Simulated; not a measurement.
Results of a calculation; reference values are marked as such.
Effect of the nuclear size on neutral dubnium, [Rn] 5f14 6d3 7s2. Level of theory: Dirac Kohn-Sham, exchange-only LDA, spin-unpolarised, spherical densities, finite nucleus; open shells fill j = l - 1/2 first; Fermi nuclear charge, rms radius 5.96 fm (a radial shooting solver on a logarithmic mesh with Libxc functionals). The rms radius is varied about that value; shifts are against it.

| rms radius (fm) | total energy shift (eV) | density at nucleus (e/bohr^3) | 1s1/2 shift (meV) | 2s1/2 shift (meV) | 6s1/2 shift (meV) | 6p1/2 shift (meV) | 7s1/2 shift (meV) | 6d3/2 shift (meV) | 7p1/2 (empty) shift (meV) |
|---|---|---|---|---|---|---|---|---|---|
| 5.3282 | -263 | 2.04e+07 | -96900 | -19000 | -74.6 | -4.54 | -5.49 | 3.30 | 0.799 |
| 5.5963 | -152 | 1.963e+07 | -56100 | -11000 | -43.1 | -2.63 | -3.18 | 1.91 | 0.462 |
| 5.9599 | 0 | 1.869e+07 | 0.000 | 0.000 | 0.000 | 0.000 | 0.000 | 0.000 | 0.000 |
| 6.3056 | 147 | 1.788e+07 | 54100 | 10600 | 41.5 | 2.55 | 3.06 | -1.84 | -0.445 |
| 7.1817 | 526 | 1.615e+07 | 194000 | 37800 | 149 | 9.23 | 10.9 | -6.60 | -1.59 |

Slopes of the eigenvalues against <r^2> in GHz/fm^2, as finite differences over the two radii next to the reference (eigenvalue slopes, not the field-shift constants of lines): 1s1/2 3150000, 2s1/2 616000, 6s1/2 2430, 6p1/2 149, 7s1/2 179, 6d3/2 -107, 7p1/2 (empty) -26.0.

Timing: 5 timed runs behind this took 0.22 s of wall time each, on one thread (processor not recorded).
